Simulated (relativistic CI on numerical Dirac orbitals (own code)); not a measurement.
## Calculated levels, Rf33+

Method of calculation: Dirac-Coulomb-Breit CI, KLI orbitals optimised for each configuration, QED by a radiative potential, unscaled Slater integrals (own radial code, finite nucleus).

Configurations in the expansion (outside the closed core [Kr] 4d10 4f14): 5s2 5p6 5d3, 5s2 5p6 5d2 5f, 5s2 5p5 5d4, 5s2 5p6 5d2 5g, 5s2 5p6 5d2 6s, 5s2 5p5 5d3 5f, 5s 5p6 5d4, 5s2 5p6 5d 5f 6s, 5s2 5p6 5d2 6p, 5s2 5p5 5d3 5g, 5s 5p6 5d3 5f, 5s2 5p6 5d 6s 6p, 5s2 5p6 5d2 6d, 5s2 5p6 5d 5f 5g, 5s2 5p5 5d3 6s, 5s 5p6 5d3 5g, 5s2 5p6 5d2 6f, 5s2 5p6 5d 5g 6p, 5s2 5p6 5d2 7s, 5s2 5p6 5d2 7p, 5s2 5p6 5d2 6g, 5s 5p6 5d2 5f 6s, 5s2 5p6 5d2 7d, 5s2 5p6 5d 5f2, 5s2 5p6 5f3, 5s2 5p6 5f2 5g, 5s2 5p6 5f2 6s, 5s2 5p5 5d 5f3, 5s2 5p6 5d 6s2, 5s2 5p6 5f 6s2, 5s2 5p6 5g 6s2, 5s2 5p5 5d 5f 6s2, 5s2 5p6 5d 6p2, 5s2 5p6 5f 6p2, 5s2 5p6 5g 6p2, 5s2 5p6 6s 6p2, 5s2 5p5 5d 5f 6p2. Double excitations out of closed p, d and f shells are left out; levels of such configurations are missing from the list, as are those of other unlisted configurations, and high levels can miss mixing partners. These lack a partner that the ground configuration has and come out too high: 5s2 5p6 5d2 6p, 5s2 5p5 5d3 5g, 5s 5p6 5d3 5f, 5s2 5p6 5d2 6d, 5s2 5p5 5d3 6s.

The lowest level is 5s2 5p6 5d3 4F_3/2, with 43 % of that term; Hund's rules for 5s2 5p6 5d3 give 4F with J = 3/2, in agreement.

```csv
No.,Configuration,Term,J,E (eV),%,Next component (%),Lifetime (s),jj configuration (%)
1,5s2 5p6 5d3,4F,3/2,0.000,43,40 2D,,5d3/2^3 (98)
2,5s2 5p6 5d3,4F,5/2,22.309,80,17 2D,7.50e-06,5d3/2^2 5d5/2 (99)
3,5s2 5p6 5d3,4P,3/2,23.941,38,33 4F,9.55e-06,5d3/2^2 5d5/2 (98)
4,5s2 5p6 5d3,2H,9/2,25.447,48,41 2G,,5d3/2^2 5d5/2 (99)
5,5s2 5p6 5d3,2G,7/2,25.459,50,29 4F,2.20e-03,5d3/2^2 5d5/2 (97)
6,5s2 5p6 5d3,4P,1/2,25.596,57,42 2P,2.50e-05,5d3/2^2 5d5/2 (99)
7,5s2 5p6 5d3,2D,5/2,32.466,46,29 4P,7.57e-05,5d3/2^2 5d5/2 (97)
8,5s2 5p6 5d3,4F,7/2,47.373,68,28 2G,4.18e-06,5d3/2 5d5/2^2 (98)
9,5s2 5p6 5d3,4F,9/2,48.887,49,40 2H,7.14e-06,5d3/2 5d5/2^2 (98)
10,5s2 5p6 5d3,4P,3/2,50.197,40,37 2D,3.67e-06,5d3/2 5d5/2^2 (99)
11,5s2 5p6 5d3,2P,1/2,51.066,57,42 4P,5.47e-06,5d3/2 5d5/2^2 (99)
12,5s2 5p6 5d3,4P,5/2,51.198,44,32 2D,6.68e-06,5d3/2 5d5/2^2 (97)
13,5s2 5p6 5d3,2H,11/2,51.685,99,1 5s2 5p5 5d3 5f 2H,1.80e-05,5d3/2 5d5/2^2 (99)
14,5s2 5p6 5d3,2D,5/2,54.049,45,42 2F,1.13e-05,5d3/2 5d5/2^2 (98)
15,5s2 5p6 5d3,2F,7/2,54.152,76,21 2G,1.40e-05,5d3/2 5d5/2^2 (98)
16,5s2 5p6 5d3,2D,3/2,60.407,81,14 2P,6.97e-06,5d3/2 5d5/2^2 (97)
17,5s2 5p6 5d3,2G,9/2,73.957,48,39 4F,3.57e-06,5d5/2^3 (98)
18,5s2 5p6 5d3,2P,3/2,77.803,43,40 2D,3.38e-06,5d5/2^3 (97)
19,5s2 5p6 5d3,2D,5/2,81.146,59,21 2F,2.83e-06,5d5/2^3 (97)
20,5s2 5p5 5d4,4P°,3/2,141.059,21,19 4D°,1.26e-10,5p3/2^3 5d3/2^4 (95)
21,5s2 5p5 5d4,6D°,5/2,160.738,27,25 4D°,1.22e-10,5p3/2^3 5d3/2^3 5d5/2 (95)
22,5s2 5p5 5d4,4P°,1/2,163.740,28,23 2P°,5.91e-11,5p3/2^3 5d3/2^3 5d5/2 (97)
23,5s2 5p5 5d4,4D°,7/2,163.885,23,20 2F°,1.23e-10,5p3/2^3 5d3/2^3 5d5/2 (93)
24,5s2 5p5 5d4,4F°,9/2,164.186,29,21 4G°,1.54e-10,5p3/2^3 5d3/2^3 5d5/2 (95)
25,5s2 5p5 5d4,2D°,3/2,164.383,26,23 4F°,1.26e-10,5p3/2^3 5d3/2^3 5d5/2 (96)
26,5s2 5p5 5d4,4G°,11/2,166.290,32,27 2H°,2.22e-10,5p3/2^3 5d3/2^3 5d5/2 (97)
27,5s2 5p5 5d4,2G°,7/2,166.600,23,20 2F°,1.02e-10,5p3/2^3 5d3/2^3 5d5/2 (95)
28,5s2 5p5 5d4,4F°,5/2,168.292,24,22 2F°,1.00e-10,5p3/2^3 5d3/2^3 5d5/2 (95)
29,5s2 5p5 5d4,4D°,3/2,169.230,23,18 4P°,1.05e-10,5p3/2^3 5d3/2^3 5d5/2 (91)
30,5s2 5p5 5d4,4D°,5/2,170.563,25,18 4F°,7.53e-11,5p3/2^3 5d3/2^3 5d5/2 (94)
```

Energies count from the lowest computed level; ° marks odd parity; lifetimes are radiative, by E1, M1, E2, M2, E3 decay to levels of this space only; some are left blank where a channel outside the calculation adds to the decay or the decay crosses a small, uncertain gap. Filled j subshells are mostly left out of the jj labels.

The mean weight of the leading LS term, summed over parents, in these 30 levels is 45 %, and that of the leading jj configuration (from the same eigenvectors) 97 %, so jj coupling describes them better and the LS labels are nominal.

At this charge energies of transitions that change n are usually good to better than 1 %, and those within a shell (Δn = 0) to a few per cent. Terms inside the open d or f shell come out 10 to 20 % too wide with unscaled integrals.

LS names give the leading component of a level, which can be under half, so a name can repeat, a term be missing and a line seem to break the LS rules.

Time and hardware: the calculation behind this took 10 s (wall time) on one thread of Intel Xeon 6975P-C (Granite Rapids). The host was shared with other jobs, which can slow a run.
